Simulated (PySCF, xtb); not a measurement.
Ga2(mu-H)2(F)4 (F4Ga2H2), SMILES [F][GaH][F].[F][GaH][F] (of the two monomers; the molecule is their bridged dimer), neutral, multiplicity 1.

Harmonic wavenumbers (cm⁻¹) from xtb 6.7.1 with GFN2-xTB at its own minimum, in rising order: 49, 56, 85, 94, 143, 148, 153, 254, 284, 316, 391, 397, 455, 457, 491, 494, 1972, 1976.

Question: What does PBE0-D3(BJ)/def2-SVP (PySCF 2.14.0) give at its own minimum? (Estimate from the structure and the level; the computed values follow.)

Answer: 52, 117, 134, 187, 247, 255, 341, 430, 480, 511, 554, 555, 572, 577, 724, 725, 2119, 2121. Paired by order, the mean absolute difference is 138 cm⁻¹ and the zero-point energies are 11.7 and 15.3 kcal/mol.
